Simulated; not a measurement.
Reaction (formal exchange of groups at the Si–C bond): `[SiH3]C([SiH3])(Cl)Cl` + `BOC=C` → `BOC(=C)[SiH3]` + `[SiH3]C(Cl)Cl`

Isolated molecules relaxed with PBE0-D4/def2-TZVP; ΔE leaves out vibrations. CBS: MP2 limit from def2 TZ/QZ plus the TZ coupled-cluster correction, frozen cores. DFT in def2-TZVPP. B3LYP here is the variant with VWN-RPA as its local correlation; programs differ in this. One conformer a species, not always the lowest.

| level | ΔE (kJ/mol) |
| --- | --- |
| B3LYP-D4 | 6.4 |
| ωB97X-V | 4.8 |
| CCSD(T)/def2-TZVPP | 6.4 |
| HF/CBS(def2) | 2.4 |

**Question.** What does CCSD(T)/CBS give? (Best estimate.)

**Answer.** Computed: +7.3 kJ/mol. The listed levels differ from it by -0.9, -2.5, -0.9, -4.9 kJ/mol.

Largest T1 diagnostic among the species: 0.014.

The D4 term adds +4.8 kJ/mol with B3LYP and +2.6 kJ/mol with PBE0; it sums over pairs of atoms, weighted by their polarisabilities, and B3LYP, whose exchange is more repulsive, gets the larger term. In def2-TZVPP, CCSD(T) changes the Hartree–Fock value by +4.0 kJ/mol (the triples alone add +0.9 kJ/mol) and MP2 changes it by +7.5 kJ/mol.

CCSD(T)/CBS has its own doubt, a few kJ/mol and more with outer-core shells, so smaller differences from it don't rank the levels.

Wall-clock times of runs on species here (8 to 12 atoms): PBE0-D4/def2-TZVPP single point (4 runs), 0.9 to 5.5 s each; CCSD(T)/def2-TZVPP single point (4 runs), 11 s to 4 min each. They ran on 2 to 4 threads of various AMD EPYC, Arm Neoverse and Intel Xeon processors (where recorded). Some hosts were shared, so the times are rough. The program was a development build.
